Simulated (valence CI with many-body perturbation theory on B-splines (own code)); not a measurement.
# Db LXVII: what the settings do

Calculated by configuration interaction combined with many-body perturbation theory (CI+MBPT): three valence electrons over a frozen Dirac-Fock core [Kr], radial functions for each j: 6 s, 6 p, 5 d, 5 f, 1 g, with the one-electron correlation potential Σ1, the two-electron term Σ2, the three-electron term Σ3, Breit, model QED; selected CI, second order for the rest, scaled by the run's own slope (own B-spline code, finite nucleus).

The last digits are not significant, and no measured levels were compared; by estimate large intervals hold to a few tenths of a per cent, small ones and those within an open d or f shell to about a per cent. The list stops below the first excitations out of the core. Only levels of the ground parity were solved; by the run's estimate the other parity begins above the list, which can be wrong where configurations are misplaced.

The reference run has the lowest level (4d3/2^3) J=3/2 and an ionisation energy of 4710.94 eV. Its largest variational space holds 2281 state functions.

Levels are named by their leading jj configuration (3d3/2^4 stands for four electrons in 3d with j = 3/2), which in mixed levels can hold well under half, so a name can repeat and another be missing. Letters in brackets count levels of one name in rising energy.

Changed runs:
A. factor on the speed of light 1 → 100; QED terms on → off; cutoff of virtual states (hartree) 22050 → 31680
B. Breit term on → off
C. correlating orbitals by l 3 3 3 3 1 → 1 5 4 2 0; Breit term on → off; QED terms on → off
D. box radius (bohr) 2.2288 → 0.21 (bad on purpose)

Excitation energies of the reference run in cm⁻¹, and shifts in cm⁻¹:

| Level | Reference | B | C |
| --- | --- | --- | --- |
| (4d3/2^2 4d5/2) J=5/2 [a] | 888534 | +14735 | +12310 |
| (4d3/2^2 4d5/2) J=3/2 | 915902 | +13886 | +11765 |
| (4d3/2^2 4d5/2) J=9/2 | 941735 | +18874 | +17024 |
| (4d3/2^2 4d5/2) J=7/2 | 945376 | +17458 | +15540 |
| (4d3/2^2 4d5/2) J=1/2 | 945511 | +14434 | +12583 |
| (4d3/2^2 4d5/2) J=5/2 [b] | 1072200 | +14197 | +12830 |
| (4d3/2 4d5/2^2) J=7/2 | 1821470 |  |  |
| Ionisation energy (eV) | 4710.94 | +5.12 | +4.76 |

A blank means that the level has no clear partner in that run.

Run A ends with another lowest level, (4d3/2^2 4d5/2) J=3/2, and an ionisation energy of 4606.25 eV.

Run D: It gave no result. The program said: "cannot reshape array of size 0 into shape (0,newaxis)".

Timing: 4 of the runs behind this took 27 to 29 s of wall time each, on one thread of Arm Neoverse V2. The hosts were shared, so the times are rough.
